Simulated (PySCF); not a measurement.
How the method moves the HOMO and LUMO of `CC(C)O[SiH2]O`

Compound: C3H10O2Si.
Numbering: `[CH3:1][CH:2]([CH3:3])[O:4][SiH2:5][OH:6]` (hydrogens: H7, H8, H9 on C1; H10 on C2; H11, H12, H13 on C3; H14, H15 on Si5; H16 on O6)

Geometry (PBE0-D3(BJ)/def2-SVP, Å), atoms numbered from 1 in this order:
```
atom  x, y, z in Å
C1    -1.3071   -1.2569   -0.5139
C2    -0.5062   -0.1285    0.1058
C3    -1.1879    1.2213   -0.0399
O4     0.7634   -0.1023   -0.5173
Si5    2.1905    0.4216    0.1439
O6     3.4254   -0.5502   -0.3734
H7    -1.4446   -1.0750   -1.5908
H8    -2.2974   -1.3442   -0.0426
H9    -0.7773   -2.2131   -0.3945
H10   -0.3763   -0.3402    1.1871
H11   -0.5964    2.0154    0.4416
H12   -1.2971    1.4758   -1.1055
H13   -2.1864    1.2139    0.4229
H14    2.5644    1.7822   -0.3192
H15    2.0158    0.3887    1.6326
H16    3.3042   -1.4968   -0.2554
```

Basis pcSseg-1 throughout (PySCF), one geometry. Geometry: PBE0-D3(BJ)/def2-SVP, one conformer, isolated molecule.

Task: How do the orbital energies, the gap and the dipole change with the method?

Result: 
```
   method                    kind  HOMO (eV)  LUMO (eV)  gap (eV)  μ (D)  SCF cycles
     BLYP                     GGA      -6.47       0.08      6.55   2.10          15
     OPBE                     GGA      -6.54       0.27      6.81   2.10          16
      PBE                     GGA      -6.57       0.02      6.60   2.10          15
    B97-D                     GGA      -6.61       0.18      6.79   2.13          15
     BP86                     GGA      -6.69       0.03      6.72   2.13          15
      LDA                     LDA      -6.70      -0.21      6.49   2.18          15
      KT2                     GGA      -6.70      -0.12      6.58   2.05          16
      KT3                     GGA      -6.71      -0.07      6.64   2.03          16
    B97-2           global hybrid      -7.84       0.96      8.80   2.21          13
    B3LYP           global hybrid      -7.86       0.66      8.52   2.20          13
     PBE0           global hybrid      -8.10       0.95      9.05   2.22          14
 mPW1PW91           global hybrid      -8.14       0.95      9.10   2.24          13
CAM-B3LYP  range-separated hybrid      -9.53       1.90     11.43   2.27          13
BHandHLYP           global hybrid      -9.57       1.79     11.35   2.33          13
  wB97X-D  range-separated hybrid     -10.02       2.78     12.80   2.26          14
  LC-wPBE  range-separated hybrid     -10.86       3.23     14.10   2.32          16
       HF            Hartree–Fock     -11.87       4.14     16.01   2.48          10
```

The HOMO spans 5.40 eV, from BLYP down to HF, and the gap runs from 6.49 eV (LDA) to 16.01 eV (HF). Over the methods BLYP (0 %), OPBE (0 %), PBE (0 %), B97-D (0 %), BP86 (0 %), LDA (0 %), KT2 (0 %), KT3 (0 %), B97-2 (21 %), B3LYP (20 %), PBE0 (25 %), mPW1PW91 (25 %), BHandHLYP (50 %), HF (100 %), a straight line through the gap against the share of exact exchange rises by 0.94 eV for each 10 % (correlation coefficient 0.999). The dipole ranges from 2.03 D (KT3) to 2.48 D (HF). This basis has no diffuse functions.

Run times: 16 timed runs behind this (inputs of 16 atoms) took 7.5 to 45 s of wall time each (median 25 s), on one thread (processor not recorded). Of these: HF/pcSseg-1 NMR shielding, 7.5 s; wB97X-D/pcSseg-1 NMR shielding, 17 s; BLYP/pcSseg-1 NMR shielding, 25 s; mPW1PW91/pcSseg-1 NMR shielding, 25 s; LC-wPBE/pcSseg-1 NMR shielding, 27 s; KT3/pcSseg-1 NMR shielding, 45 s. Each time covers all that its run computed.
